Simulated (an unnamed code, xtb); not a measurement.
# Two isomers of C5H5BClN

We compare I, `Bc1ccc(Cl)nc1`, a singlet, with II, `Bc1cccc(Cl)n1`, a singlet. Both are isolated molecules in the gas phase, relaxed with B3LYP-D3(BJ)/def2-SVP; the shapes shown needn't be the lowest conformers.

I (Å):

```
atom    x (Å)    y (Å)    z (Å)
   C  -0.2108  -1.2984  -0.8971
   C  -1.3777  -0.5452  -0.6263
   C  -1.4938   0.1714   0.5569
   C  -0.4118   0.1085   1.4508
   C   0.7896  -1.2627   0.0984
   B  -0.0245  -2.1118  -2.1893
  Cl  -0.5217   0.9969   2.9494
   N   0.6951  -0.5802   1.2403
   H   0.9915  -2.7366  -2.3696
   H  -0.8935  -2.1276  -3.0264
   H  -2.1923  -0.5290  -1.3552
   H  -2.3768   0.7626   0.8002
   H   1.7190  -1.8246  -0.0488
```

II (Å):

```
atom    x (Å)    y (Å)    z (Å)
   C  -0.1694  -1.2447  -1.0651
   C  -1.4281  -1.3100  -0.4406
   C  -1.6358  -0.6530   0.7780
   C  -0.5818   0.0532   1.3435
   C   0.6426   0.0627   0.6457
   B   0.1008  -1.9604  -2.4182
  Cl   1.9800   0.9523   1.3519
   N   0.8513  -0.5462  -0.4932
   H  -0.7899  -2.5845  -2.9414
   H   1.1840  -1.8912  -2.9343
   H  -2.2336  -1.8745  -0.9140
   H  -2.6057  -0.6910   1.2798
   H  -0.6796   0.5857   2.2902
```

Runs give these differences E(II) − E(I): GFN2-xTB +2.8 kcal/mol; HF/STO-3G +2.0 kcal/mol (at GFN2-xTB geometries); r2SCAN-D4/def2-SVP +4.7 kcal/mol (at GFN2-xTB geometries).

Q: Estimate E(II) − E(I) at the level CCSD(T)/def2-SVP + ΔMP2/def2-TZVPP.

A: Calculated at CCSD(T)/def2-SVP + ΔMP2/def2-TZVPP: E(II) − E(I) = +4.0 kcal/mol, so structure I lies lower.

The same difference at several levels:

| level | geometry | E(II) − E(I) (kcal/mol) | departure from the last row (kcal/mol) | job, with rough time for the two |
| --- | --- | --- | --- | --- |
| GFN2-xTB | GFN2-xTB | +2.8 | −1.1 | optimisation |
| HF/STO-3G | GFN2-xTB | +2.0 | −1.9 | single point, 0.56 s |
| r2SCAN-D4/def2-SVP | GFN2-xTB | +4.7 | +0.8 | single point, 3.5 s |
| B3LYP-D3(BJ)/def2-SVP | B3LYP-D3(BJ)/def2-SVP | +4.4 | +0.4 | optimisation, 32 s |
| HF/def2-SVP | B3LYP-D3(BJ)/def2-SVP | +5.1 | +1.1 | part of the CCSD(T) run |
| MP2/def2-SVP | B3LYP-D3(BJ)/def2-SVP | +3.6 | −0.4 | part of the CCSD(T) run |
| CCSD(T)/def2-SVP | B3LYP-D3(BJ)/def2-SVP | +4.0 | +0.1 | single point |
| CCSD(T)/def2-SVP + ΔMP2/def2-TZVPP | B3LYP-D3(BJ)/def2-SVP | +4.0 |  | single point, 50 s |

As drawn, both hold the same kinds of bond in the same numbers.

The levels shown agree on the order. The largest departure from CCSD(T)/def2-SVP + ΔMP2/def2-TZVPP is that of HF/STO-3G, 1.9 kcal/mol. The last row adds to CCSD(T) the change of the MP2 difference between the two basis sets, here −0.1 kcal/mol.

With thermal terms from frequencies at re-optimised GFN2-xTB minima (ideal gas, soft modes damped towards free rotors, one conformer each, 298.15 K, 1 atm): the zero-point term adds −0.2 kcal/mol; ΔH is +3.8 and ΔG +3.6 kcal/mol.

The correlated steps freeze 12 core orbitals. Programs: unnamed code, xtb 6.7.1; the last row on 2 threads of Intel(R) Xeon(R) 6975P-C (Granite Rapids) on a shared host.
